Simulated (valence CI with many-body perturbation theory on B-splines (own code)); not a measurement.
Values are calculated unless marked as measured or tabulated.
# Sensitivity of CI+MBPT for Fr14+

Method: valence CI with perturbative core correlation (CI+MBPT): five valence electrons over a frozen Dirac-Fock core [Xe] 4f14, a basis of 6 s, 6 p, 5 d, 5 f, 1 g functions for each j, with the one-electron correlation potential Σ1 (screened to all orders), the two-electron term Σ2, the three-electron term Σ3, Breit, model QED; selected single and double excitations, second order for the rest, scaled by the run's own slope (own B-spline code, finite nucleus).

No measured levels were compared; by estimate terms of the open shell hold to 2 to 4 % of their energy, and close levels can change places. Only levels of the ground parity were solved; by the run's estimate the other parity begins above the list, which can be wrong where configurations are misplaced.

The reference run has the lowest level (5d3/2^4 5d5/2) J=5/2 and an ionisation energy of 294.053 eV. Its largest variational space holds 9998 state functions.

Levels are named by their leading jj configuration (3d3/2^4 stands for four electrons in 3d with j = 3/2), which in mixed levels can hold well under half, so a name can repeat and another be missing. Letters in brackets count levels of one name in rising energy.

Changed runs:
A. selection threshold (hartree) 2e-08 → 1e-06
B. orbitals per symmetry with explicit Σ2 and valence Breit (the others get mean screening factors) 5 → 7
C. Davidson tolerance 2e-05 → 0.0003; scale of Σ1 1 → 0
D. scale of Σ1 1 → 0 (bad on purpose)

Excitation energies of the reference run in cm⁻¹, and shifts in cm⁻¹:

```
                      Level  Reference         A         B       C       D
(5d3/2^3 5d5/2^2) J=5/2 [a]      32568         0      +1.0    -781    -781
(5d3/2^3 5d5/2^2) J=7/2 [a]      50613      -0.3      -2.7    -864    -864
(5d3/2^3 5d5/2^2) J=3/2 [a]      52368      +0.1      -3.7    -866    -866
   (5d3/2^3 5d5/2^2) J=11/2      54636      +0.1      -2.4    -895    -895
    (5d3/2^3 5d5/2^2) J=9/2      59310      -1.1      -3.4    -953    -953
(5d3/2^3 5d5/2^2) J=5/2 [b]      61692      -0.9      -3.9   -1050   -1050
    (5d3/2^3 5d5/2^2) J=1/2      64728      +0.8      -5.5   -1041   -1041
(5d3/2^3 5d5/2^2) J=7/2 [b]      70950      -1.5      -6.6    -943    -943
(5d3/2^2 5d5/2^3) J=5/2 [a]      83647      -0.3      -2.5   -1671   -1671
(5d3/2^3 5d5/2^2) J=3/2 [b]      88010      -0.2       -10   -1197   -1197
(5d3/2^2 5d5/2^3) J=7/2 [a]      92433      +0.4      -1.5   -1860   -1860
   (5d3/2^2 5d5/2^3) J=11/2      95374      -0.9      -0.8   -1887   -1887
     Ionisation energy (eV)    294.053  +0.00016  +0.00073  -1.819  -1.819
```

Timing: 5 timed runs behind this needed 2.1 to 2.5 min of wall time each (median 2.5 min), on one thread of Intel Xeon Platinum 8175M (Skylake/Cascade Lake). The hosts were shared, so the times are rough.
